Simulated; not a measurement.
Reactions of `[F][SnH]([F])[SiH3]`.

Program: an electronic-structure code. Geometries: PBE0-D4/def2-TZVP. ΔE: electronic, gas phase. CCSD(T)/CBS is the MP2 limit (def2-TZVPP, def2-QZVPP) plus CCSD(T) − MP2 in def2-TZVPP, frozen cores. This one scheme is used for every species, atoms too. DFT in def2-TZVPP. Open shells (•) are unrestricted, without spin–orbit coupling. Spin–orbit coupling would lower the free atoms: a little for F. def2 core potentials past Kr. Bonds to I, Sn are less sure, by a few kJ/mol each and by 10 to 20 or more in all where they break to atoms, as the def2 sets lack core-valence functions. Each species was taken in one conformer, which may not be the lowest.

```json
{"reaction": "`[F][SnH]([F])[SiH3]` → `[F][SnH2][F]` + `[SiH2]`", "CCSD(T)/CBS(def2) (kcal/mol)": "65.0"}
{"reaction": "`[F][SnH]([F])[SiH3]` + `FCCI` → `FCC[SiH3]` + `[F][SnH]([F])[I]`", "CCSD(T)/CBS(def2) (kcal/mol)": "-25.5"}
{"reaction": "`[F][SnH]([F])[SiH3]` + H₂O → `[OH][SnH]([F])[F]` + SiH₄", "CCSD(T)/CBS(def2) (kcal/mol)": "?"}
{"reaction": "`[F][SnH]([F])[SiH3]` + `O[SiH3]` → `[F][SnH]([F])[O][SiH3]` + SiH₄", "CCSD(T)/CBS(def2) (kcal/mol)": "?"}
{"reaction": "`[F][SnH]([F])[SiH3]` + H–F → `[F][SnH]([F])[F]` + SiH₄", "CCSD(T)/CBS(def2) (kcal/mol)": "-3.6"}
{"reaction": "`[F][SnH]([F])[SiH3]` → F• + `[F][SnH][SiH3]`•", "CCSD(T)/CBS(def2) (kcal/mol)": "122.2"}
{"reaction": "`[F][SnH]([F])[SiH3]` + HI → `[F][SnH]([F])[I]` + SiH₄", "CCSD(T)/CBS(def2) (kcal/mol)": "?"}
{"reaction": "`[F][SnH]([F])[SiH3]` + `OBCO` → `OCBO[SiH3]` + `[F][SnH2][F]`", "CCSD(T)/CBS(def2) (kcal/mol)": "-9.4"}
{"reaction": "`[F][SnH]([F])[SiH3]` → `[F][Sn][F]` + SiH₄", "CCSD(T)/CBS(def2) (kcal/mol)": "-5.7"}
{"reaction": "`[F][SnH]([F])[SiH3]` + `OC(F)(F)F` → `[F][SnH]([F])[O]C(F)(F)F` + SiH₄", "CCSD(T)/CBS(def2) (kcal/mol)": "1.1"}
```

(1) Fill in the missing values. (Best estimate.)

Largest T1 diagnostic: 0.017, for `[F][Sn][F]`.

Answers

(1) The calculation gave: `[F][SnH]([F])[SiH3]` + H₂O → `[OH][SnH]([F])[F]` + SiH₄: +1.3 kcal/mol; `[F][SnH]([F])[SiH3]` + `O[SiH3]` → `[F][SnH]([F])[O][SiH3]` + SiH₄: -3.2 kcal/mol; `[F][SnH]([F])[SiH3]` + HI → `[F][SnH]([F])[I]` + SiH₄: -18.7 kcal/mol.

Wall-clock times of runs on species here (2 to 12 atoms): PBE0-D4/def2-TZVPP single point (20 runs), 0.15 to 4.1 s each on 2 to 4 threads, plus one NVIDIA H100 GPU for one of the runs; MP2/def2-QZVPP single point (13 runs), 4 to 35 s each on 2 to 4 threads, plus one NVIDIA H100 GPU for one of the runs; PBE0-D4/def2-TZVP relaxation (20 runs), 0.76 to 89 s each on 2 to 4 threads, plus one NVIDIA H100 GPU for one of the runs; PBE0-D4/def2-TZVP vibrational analysis (18 runs), 0.8 s to 3.3 min each on 2 to 4 threads. They ran on various AMD EPYC, Arm Neoverse and Intel Xeon processors (where recorded). Some hosts and some GPUs were shared, and the program was a development build.
